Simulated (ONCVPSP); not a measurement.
## Scattering properties, ONCV potential for Cu

ONCVPSP 4.0.1 input, shortened (lines: element, Z, core and valence counts, functional; n l f; lmax; l rc ep ncon nbas qcut; lloc lpopt rc5 dvloc0; l nproj debl; icmod fcfact rcfact), LDA (Perdew-Zunger), fully relativistic:

```
  Cu 29.00    3    4        3      upf
    1    0    2.00
    2    0    2.00
    2    1    6.00
    3    0    2.00
    3    1    6.00
    3    2   10.00
    4    0    1.00
    2
    0    1.10    0.00    4    7    9.30
    1    0.90    0.00    5    8   17.30
    2    0.85    0.00    4    9   18.80
    2    5    0.85    0.00
    0    2    2.30
    1    3    3.80
    2    0    0.60
    3    2.75    1.75
```

Open shells are filled in proportion to 2j + 1.

The phase is arctan(r·R′/R) of the radial function R(r), unwrapped; energies in Ha, scanned from -6 to 5 Ha. A pole is an energy at which the radial function vanishes at the test radius. The pseudo phase is shifted by a multiple of π to meet the all-electron one at the reference energy, and phase errors are pseudo minus all-electron; the curves can meet again beyond the range given. Levels narrower than the energy grid can be missing from the lists of poles.

Question: For each channel, where are the poles, and over which energies does the pseudopotential scatter like the atom?

Answer:

```json
{"channel": "s", "radius (bohr)": "1.12", "reference energy (Ha)": "-0.18", "poles, all-electron": "-3.02", "poles, pseudo": "-3.02", "unbroken range about the reference energy with phases within 0.05 rad": "the whole range", "phase error 1 Ha above the reference energy (rad)": "-0.000"}
{"channel": "p3/2", "radius (bohr)": "0.91", "reference energy (Ha)": "-2.62", "poles, all-electron": "1.02", "poles, pseudo": "1.02", "unbroken range about the reference energy with phases within 0.05 rad": "the whole range", "phase error 1 Ha above the reference energy (rad)": "-0.000"}
{"channel": "p1/2", "radius (bohr)": "0.91", "reference energy (Ha)": "-2.71", "poles, all-electron": "0.80", "poles, pseudo": "0.80", "unbroken range about the reference energy with phases within 0.05 rad": "the whole range", "phase error 1 Ha above the reference energy (rad)": "-0.000"}
{"channel": "d5/2", "radius (bohr)": "0.86", "reference energy (Ha)": "-0.19", "poles, all-electron": "3.53", "poles, pseudo": "3.72", "unbroken range about the reference energy with phases within 0.05 rad": "the whole range", "phase error 1 Ha above the reference energy (rad)": "+0.000"}
{"channel": "d3/2", "radius (bohr)": "0.86", "reference energy (Ha)": "-0.20", "poles, all-electron": "3.49", "poles, pseudo": "3.72", "unbroken range about the reference energy with phases within 0.05 rad": "the whole range", "phase error 1 Ha above the reference energy (rad)": "+0.005"}
```

Phases in the p3/2 channel:

```csv
E (Ha),all-electron,pseudo
-5.96,0.468,0.468
-5.40,0.196,0.196
-4.84,-0.148,-0.148
-4.28,-0.504,-0.504
-3.72,-0.798,-0.798
-3.16,-1.012,-1.012
-2.60,-1.164,-1.164
-2.04,-1.274,-1.274
-1.48,-1.357,-1.357
-0.92,-1.421,-1.421
-0.36,-1.473,-1.473
0.20,-1.517,-1.517
0.76,-1.555,-1.555
1.32,-1.589,-1.589
1.88,-1.620,-1.620
2.44,-1.649,-1.649
3.00,-1.677,-1.677
3.56,-1.706,-1.706
4.12,-1.734,-1.734
4.68,-1.765,-1.765
```

Cost: the ONCVPSP run behind this needed 4.2 s of wall time on one thread (processor not recorded).
